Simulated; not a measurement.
Cost and result for the atomization energy of `[CH3][Sn]([NH2])([NH2])[NH2]` (14 atoms, 13 bonds).

```tsv
atom	x (Å)	y (Å)	z (Å)
C1	-0.8306	1.7823	0.3139
Sn2	0.0309	-0.1416	-0.0076
N3	-0.9484	-1.8127	0.5580
N4	0.1557	-0.4327	-2.0118
N5	1.6982	-0.2692	1.1415
H6	-0.1468	2.5626	-0.0231
H7	-1.7633	1.8651	-0.2437
H8	-1.0299	1.9230	1.3761
H9	-1.8261	-1.9649	0.0801
H10	-1.1076	-1.8875	1.5536
H11	0.6048	-1.3020	-2.2695
H12	0.6023	0.3139	-2.5276
H13	2.3504	0.4970	1.0395
H14	2.2104	-1.1333	1.0206
```

The species carries charge 0 and has multiplicity 1. Correlated methods include outer-core shells of Sn, which these sets cover unevenly. Sn: def2 effective core potential. The geometry is a stationary point of PBE0-D4/def2-TZVP. It is one conformer, not always the lowest. Program: an electronic-structure code. All runs use 4 threads of an Intel Xeon Platinum 8488C on a shared host. Times are those of one run each, without the atoms' runs, and a repeat can differ threefold. Electronic energies, without spin–orbit coupling; frozen cores. CCSD(T)/CBS adds CCSD(T) − MP2 in def2-TZVPP to the MP2 limit, and its time is that of the two runs behind it. T1 = 0.012. With those shells the extrapolation isn't a true limit.

CCSD(T)/CBS is a level of theory with its own doubt, some kJ/mol a heavy atom from the limit and from the frozen cores, so smaller differences don't rank the functionals.

```json
{"level": "revPBE-D4/def2-TZVPP", "functions": "300", "wall time": "1.9 s", "atomization (kcal/mol)": "1104.0", "difference from CCSD(T)/CBS": "-17.4", "per bond": "-1.3"}
{"level": "BLYP-D4/def2-TZVPP", "functions": "300", "wall time": "1.9 s", "atomization (kcal/mol)": "1119.3", "difference from CCSD(T)/CBS": "-2.1", "per bond": "-0.2"}
{"level": "BHLYP-D4/def2-TZVPP", "functions": "300", "wall time": "3.2 s", "atomization (kcal/mol)": "1078.6", "difference from CCSD(T)/CBS": "-42.8", "per bond": "-3.3"}
{"level": "PBE0-D4/def2-TZVPP", "functions": "300", "wall time": "3.3 s", "atomization (kcal/mol)": "1108.5", "difference from CCSD(T)/CBS": "-12.9", "per bond": "-1.0"}
{"level": "CAM-B3LYP-D4/def2-TZVPP", "functions": "300", "wall time": "3.7 s", "atomization (kcal/mol)": "1121.5", "difference from CCSD(T)/CBS": "0.1", "per bond": "0.0"}
{"level": "r2SCAN-D4/def2-TZVPP (with forces)", "functions": "300", "wall time": "3.8 s", "atomization (kcal/mol)": "1104.8", "difference from CCSD(T)/CBS": "-16.6", "per bond": "-1.3"}
{"level": "r2SCANh-D4/def2-TZVPP", "functions": "300", "wall time": "4.2 s", "atomization (kcal/mol)": "1096.7", "difference from CCSD(T)/CBS": "-24.7", "per bond": "-1.9"}
{"level": "PBE-QIDH/def2-TZVPP", "functions": "300", "wall time": "6.5 s", "atomization (kcal/mol)": "1095.8", "difference from CCSD(T)/CBS": "-25.6", "per bond": "-2.0"}
{"level": "CCSD(T)/def2-SVP", "functions": "127", "wall time": "12 s", "atomization (kcal/mol)": "1020.0", "difference from CCSD(T)/CBS": "-101.4", "per bond": "-7.8"}
{"level": "ωB97M-V/def2-TZVPP (with forces)", "functions": "300", "wall time": "12 s", "atomization (kcal/mol)": "1117.6", "difference from CCSD(T)/CBS": "-3.8", "per bond": "-0.3"}
{"level": "MP2/def2-QZVPP", "functions": "580", "wall time": "28 s", "atomization (kcal/mol)": "1112.2", "difference from CCSD(T)/CBS": "-9.2", "per bond": "-0.7"}
{"level": "CCSD(T)/def2-TZVPP", "functions": "300", "wall time": "10 min", "atomization (kcal/mol)": "1083.1", "difference from CCSD(T)/CBS": "-38.3", "per bond": "-3.0"}
{"level": "CCSD(T)/CBS(def2)", "functions": "–", "wall time": "11 min", "atomization (kcal/mol)": "1121.4", "difference from CCSD(T)/CBS": "0.0", "per bond": "0.0"}
```

At CCSD(T), def2-SVP lies −101.4 kcal/mol from the extrapolated value and def2-TZVPP −38.4 kcal/mol: correlation converges slowly with the basis, and small sets miss more of it in the bonded molecule than in its fragments. In def2-TZVPP, CCSD(T) changes the Hartree–Fock value by +340.5 kcal/mol (the triples alone add +18.7 kcal/mol) and MP2 changes it by +346.7 kcal/mol; breaking electron pairs costs correlation energy, which Hartree–Fock lacks. From r2SCAN to r2SCAN0 (25 % exact exchange), in def2-TZVPP and without D4, the atomization energy moves by −20.0 kcal/mol: exact exchange takes away binding that semilocal exchange gives to molecules.

Spin–orbit coupling would lower the free Sn atoms strongly, and the atomization energy with them, by more than many differences here. For some Ge, Se and Sn compounds the MP2-based and the directly extrapolated limit differ by 10 to 25 kJ/mol.
